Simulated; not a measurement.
Reactions of C$_{2}$H$_{6}$O$_{2}$SSi, SMILES `CC(=S)O[SiH2]O`.

Isolated molecules relaxed with PBE0-D4/def2-TZVP; ΔE leaves out vibrations. CCSD(T)/CBS adds triple-zeta CCSD(T) − MP2 to the extrapolated MP2 energy (def2 sets, frozen cores). This one scheme is used for every species. DFT in def2-TZVPP. B3LYP here is the variant with VWN-RPA as its local correlation; programs differ in this. For Ge, Se outer-core shells are correlated without core-valence functions, which leaves a few kJ/mol of doubt a bond. Scalar relativity is left out up to krypton. One conformer a species, not always the lowest.

```csv
reaction,CCSD(T)/CBS(def2) (kcal/mol)
`CC(=S)O[SiH2]O` + `[NH2][AlH][SiH3]` → `[NH2][Al]([SiH3])[SiH2]O` + `CC(O)=S`,?
`CC(=S)O[SiH2]O` + `[OH][GeH3]` → `CC(=S)[O][GeH3]` + `O[SiH2]O`,-3.6
`CC(=S)O[SiH2]O` + `B1[NH][AlH][SiH2]1` → `C[N]1B[SiH2][AlH]1` + `O[SiH2]OC=S`,?
`CC(=S)O[SiH2]O` + `C=N` → `N=C[SiH2]O` + `CC(O)=S`,?
`CC(=S)O[SiH2]O` + `S[S][GeH3]` → `O[SiH2]SS` + `CC(=S)[O][GeH3]`,13.2
`CC(=S)O[SiH2]O` + `NCF` → `NC(F)[SiH2]O` + `CC(O)=S`,24.4
`CC(=S)O[SiH2]O` + `S[SiH2]Cl` → `O[SiH2]S[SiH2]Cl` + `CC(O)=S`,-0.2
`CC(=S)O[SiH2]O` + `C[NH][Al]([OH])[OH]` → `C[N](C)[Al]([OH])[OH]` + `O[SiH2]OC=S`,12.3
`CC(=S)O[SiH2]O` + `C[Se][GeH3]` → `C[Se][SiH2]O` + `CC(=S)[O][GeH3]`,16.7
`CC(=S)O[SiH2]O` + `C=N` → `C=NC(C)=S` + `O[SiH2]O`,-7.3
```

Task: Fill in the missing values. (An estimate is asked.)

Result: the program gave: `CC(=S)O[SiH2]O` + `[NH2][AlH][SiH3]` → `[NH2][Al]([SiH3])[SiH2]O` + `CC(O)=S`: +20.4 kcal/mol; `CC(=S)O[SiH2]O` + `B1[NH][AlH][SiH2]1` → `C[N]1B[SiH2][AlH]1` + `O[SiH2]OC=S`: +12.6 kcal/mol; `CC(=S)O[SiH2]O` + `C=N` → `N=C[SiH2]O` + `CC(O)=S`: +18.2 kcal/mol.

Largest T1 diagnostic: 0.017, for `C=NC(C)=S`.

Wall-clock times of runs on species here (5 to 14 atoms): PBE0-D4/def2-TZVPP single point (23 runs), 0.4 to 17 s each on 2 to 4 threads, plus one NVIDIA H100 GPU for one of the runs; PBE0-D4/def2-TZVP vibrational analysis (18 runs), 11 s to 4.2 min each on 2 to 4 threads. They ran on various AMD EPYC, Arm Neoverse and Intel Xeon processors (where recorded). Some hosts and some GPUs were shared, so the times are rough. The program was a development build.
